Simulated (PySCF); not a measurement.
H₄ClInO, singlet, at a GFN2-xTB geometry (such geometries of metal compounds can be far from the true shape) (all electrons, no relativity), with bond 7-5 at 1.8 times its length.

Input for PySCF:
```python
from pyscf import gto, scf, mcscf
import numpy

mol = gto.M(
    atom='''
In   -0.575377    0.002588    0.152664
H    -0.943997    0.167316    1.795268
H    -1.676467   -0.619968   -0.970764
Cl    1.245749    1.165380   -0.658790
O     0.854046   -1.953975    0.325049
H     1.619784   -1.693146    0.852490
H     1.448020   -2.326042   -1.265377
''',
    basis='sto-3g',
    charge=0,
    spin=0,
    verbose=3,
)

mf = scf.RHF(mol)
mf.kernel()
mc = mcscf.CASSCF(mf, 6, 8)
mc.fix_spin_(ss=0.0)
mc.kernel()
occ = numpy.linalg.eigvalsh(mc.fcisolver.make_rdm1(mc.ci, mc.ncas, mc.nelecas))[::-1]
ss = mc.fcisolver.spin_square(mc.ci, mc.ncas, mc.nelecas)[0]
print('natural occupations', occ.round(4), ' <S^2>', round(ss, 4))
```

**Question.** What is the computed natural occupations of the active orbitals (CASSCF(8,6)/STO-3G run with PySCF)?

**Answer.** 2.00, 2.00, 1.97, 1.67, 0.33, 0.03

**Question.** Give the SCF-reference Mulliken (on the basis functions themselves) charges in atom order at the level CASSCF(8,6)/STO-3G.

**Answer.** In1 0.79, H2 -0.20, H3 -0.21, Cl4 -0.54, O5 -0.24, H6 0.22, H7 0.18

**Question.** Predict the total energy from CASSCF(8,6)/STO-3G.

**Answer.** -6213.6298 Eh

**Question.** What nuclear repulsion energy does CASSCF(8,6)/STO-3G give?

**Answer.** 366.6038 Eh

**Question.** Estimate the number of basis functions that CASSCF(8,6)/STO-3G returns for this input.

**Answer.** 45
